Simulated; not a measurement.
The numbers below are computed, except where a source is named.
All-electron atom: O0.5+ in [He] 2s2 2p(up 2, down 1.5) (fractional occupations, a model configuration). Code: a radial shooting solver on a logarithmic mesh with Libxc functionals. Model: non-relativistic Kohn-Sham, PBE, spin-polarised, spherical densities, point nucleus.

X-ray form factor f0, the Fourier transform of the density (f0(0) = 7.5):

sin(theta)/lambda (1/angstrom),f0 (electrons)
0.05,7.330
0.1,6.861
0.15,6.194
0.2,5.445
0.25,4.709
0.3,4.044
0.4,3.012
0.5,2.353
0.6,1.957
0.8,1.570
1,1.375
1.25,1.181
1.5,0.994
2,0.671

The run behind this needed 0.11 s on one thread (processor not recorded).
